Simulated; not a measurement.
The same ligand exchange along the group Mg, Zn, Cd.

Gas-phase electronic energies from the program, PBE0-D4/def2-TZVP geometries. CCSD(T)/CBS adds triple-zeta CCSD(T) − MP2 to the extrapolated MP2 energy (def2 sets, frozen cores). Functionals use def2-TZVPP. Elements past krypton have def2 core potentials. For Br, Cd, Mg outer-core shells are correlated without core-valence functions, which leaves a few kJ/mol of doubt a bond. Scalar relativity is left out up to krypton. Each species was taken in one conformer, which may not be the lowest.

```json
{"reaction": "`C[CH](C)[Mg][F]` + HBr → `[F][Mg][Br]` + `CCC`", "r2SCAN-D4 (eV)": "-2.64", "CCSD(T)/CBS(def2) (eV)": "-2.55"}
{"reaction": "`C[CH](C)[Zn][F]` + HBr → `[F][Zn][Br]` + `CCC`", "r2SCAN-D4 (eV)": "-1.66", "CCSD(T)/CBS(def2) (eV)": "-1.77"}
{"reaction": "`C[CH](C)[Cd][F]` + HBr → `[F][Cd][Br]` + `CCC`", "r2SCAN-D4 (eV)": "-1.62", "CCSD(T)/CBS(def2) (eV)": "-1.68"}
```

Largest T1 diagnostic: 0.014, for `C[CH](C)[Zn][F]`.

Wall-clock times of runs on species here: PBE0-D4/def2-TZVP vibrational analysis (8 runs), 3.5 s to 2.9 min each. They ran on 2 to 8 threads of various AMD EPYC and Arm Neoverse processors (where recorded). Some shared hosts; development build.
